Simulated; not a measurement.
Ag IV, configuration [Ar] 3d10 4s2 4p5.5 4d8 5s0.5 (fractional occupations, a model configuration). Method: Dirac Kohn-Sham, PBE, spin-unpolarised, spherical densities, finite nucleus; open shells are shared between the two j in proportion to 2j + 1; Fermi nuclear charge, rms radius 4.5454 fm; computed with a radial shooting solver on a logarithmic mesh with Libxc functionals.

Normalised radial functions P(r) = r R(r) (large component), r in bohr:

```
   r/bohr * 4p1/2, o 4p3/2, + 5s1/2 (the largest magnitude, 1.13, reaches the edge; | marks zero, & curves that meet)
 0.001889                             &+
  0.00252                             &+
 0.003361                             &+
 0.004447                             &+
 0.005931                             o*+
 0.007911                             |&+
  0.01047                             |&+
  0.01396                             | &
  0.01862                             | +&
  0.02483                             | + o*
  0.03286                             |+    &
  0.04383                            +|       &
  0.05845                           + |         &
  0.07734                         +   |         &
   0.1032                         +   |     *o
   0.1376                           + *o
    0.182                    *o       | +
   0.2428              *o             |     +
   0.3238                &            |    +
   0.4285                           o*+
   0.5715                      +      |             o *
   0.7622                    +        |                         o*
    1.009                          +  |                         &
    1.345                             |        +       *o
    1.794                             |      *o        +
    2.374                             | &               +
    3.166                             &          +
    4.223                             &   +
    5.587                             &+
    7.452                             &
```

4p1/2: eigenvalue -103.73 eV, 2 radial nodes at r = 0.136, 0.434 bohr, <r> = 0.962 bohr, 90 % of the charge inside 1.41 bohr. 4p3/2: eigenvalue -98.446 eV, 2 radial nodes at r = 0.141, 0.447 bohr, <r> = 0.990 bohr, 90 % of the charge inside 1.46 bohr. 5s1/2: eigenvalue -32.549 eV, 4 radial nodes at r = 0.0391, 0.156, 0.424, 1.08 bohr, <r> = 2.30 bohr, 90 % of the charge inside 3.31 bohr.

Timing: the calculation behind this took 0.17 s of wall time on one thread (processor not recorded).
